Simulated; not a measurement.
`[CH3][Y]([NH2])[F]` and `[CH3][Y]([CH3])[F]` differ in one atom or group.

PBE0-D4/def2-TZVP geometries, multiplicity 1. Each molecule was computed in one conformer, which needn't be the lowest.

Elements past krypton have def2 core potentials.

| property | `[CH3][Y]([NH2])[F]` |
| --- | --- |
| HOMO energy (ωB97M-V/def2-TZVPP) / eV | -8.89 |
| LUMO energy (PBE0/def2-TZVPP) / eV | -1.69 |
| size of the dipole moment (ωB97M-V/def2-TZVPP) / D | 1.88 |
| HOMO energy (B3LYP/def2-TZVPP) / eV | -6.38 |
| HOMO–LUMO gap (PBE/def2-TZVPP) / eV | 2.89 |
| LUMO energy (PBE/def2-TZVPP) / eV | -2.46 |

(1) What does the change do to each property? (Estimate.)

## Answers

(1) Computed: 
```csv
property,`[CH3][Y]([CH3])[F]`,shift
HOMO energy (ωB97M-V/def2-TZVPP) / eV,-8.77,0.12
LUMO energy (PBE0/def2-TZVPP) / eV,-1.94,-0.25
size of the dipole moment (ωB97M-V/def2-TZVPP) / D,4.05,2.17
HOMO energy (B3LYP/def2-TZVPP) / eV,-6.31,0.07
HOMO–LUMO gap (PBE/def2-TZVPP) / eV,2.64,-0.25
LUMO energy (PBE/def2-TZVPP) / eV,-2.65,-0.19
```

With PBE0 the HOMO rises by 0.09 eV and the LUMO falls by 0.25 eV, so the gap narrows by about 0.34 eV. PBE moves the HOMO by 0.06 eV and ωB97M-V by 0.12 eV. Dipoles are sizes alone; their direction can turn.

B3LYP here is the variant with VWN-RPA as its local correlation; programs differ in this.

Wall-clock times of runs on species here (9 to 10 atoms): PBE0-D4/def2-TZVPP single point (2 runs), 2.1 to 2.7 s each; PBE0-D4/def2-TZVP vibrational analysis (2 runs), 75 to 99 s each. They ran on 4 threads of Arm Neoverse V1 or Intel Xeon Platinum 8259CL. The hosts were shared, so the times are rough. The program was a development build.
